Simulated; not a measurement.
The nuclear charge of neutral flerovium is varied continuously with 114 electrons held in [Rn] 5f14 6d10 7s2 7p2 (a fixed model configuration). Calculated with a radial shooting solver on a logarithmic mesh with Libxc functionals: Dirac Kohn-Sham, PBE, spin-unpolarised, spherical densities, finite nucleus; open shells are shared between the two j in proportion to 2j + 1; Fermi nuclear charge, rms radius 6.1 fm (estimated from 0.836 A^(1/3) + 0.57 fm). By the Hellmann-Feynman theorem dE/dZ = E(electron-nucleus)/Z, the electronic potential at the nucleus (averaged over a nucleus of fixed radius).

| Z | E (hartree) | E(electron-nucleus)/Z (hartree) | HOMO | e(HOMO) (eV) | <r> HOMO (bohr) |
|---|---|---|---|---|---|
| 113.8 | -49502.4373 | -1215.52 | 7p3/2 | -1.409 | 4.314 |
| 113.9 | -49624.1161 | -1218.06 | 7p3/2 | -1.950 | 4.146 |
| 114 | -49746.0489 | -1220.60 | 7p3/2 | -2.522 | 4.005 |
| 114.1 | -49868.2363 | -1223.15 | 7p3/2 | -3.123 | 3.884 |
| 114.2 | -49990.6790 | -1225.71 | 7p3/2 | -3.750 | 3.779 |
| 114.3 | -50113.3777 | -1228.27 | 7p3/2 | -4.401 | 3.686 |
| 114.4 | -50236.3331 | -1230.84 | 7p3/2 | -5.073 | 3.602 |
| 114.5 | -50359.5461 | -1233.42 | 7p3/2 | -5.765 | 3.526 |
| 114.6 | -50483.0173 | -1236.01 | 7p3/2 | -6.476 | 3.456 |
| 114.7 | -50606.7474 | -1238.60 | 7p3/2 | -7.206 | 3.393 |
| 114.8 | -50730.7373 | -1241.20 | 7p3/2 | -7.952 | 3.334 |
| 114.9 | -50854.9877 | -1243.81 | 7p3/2 | -8.715 | 3.279 |
| 115 | -50979.4994 | -1246.43 | 7p3/2 | -9.494 | 3.227 |

The central difference of E at Z = 114 is -1220.601 hartree, to compare with the third column; the second derivative is -25.5 hartree.

Run times: 13 timed runs behind this took 0.2 to 0.27 s of wall time each (median 0.21 s), on one thread (processor not recorded).
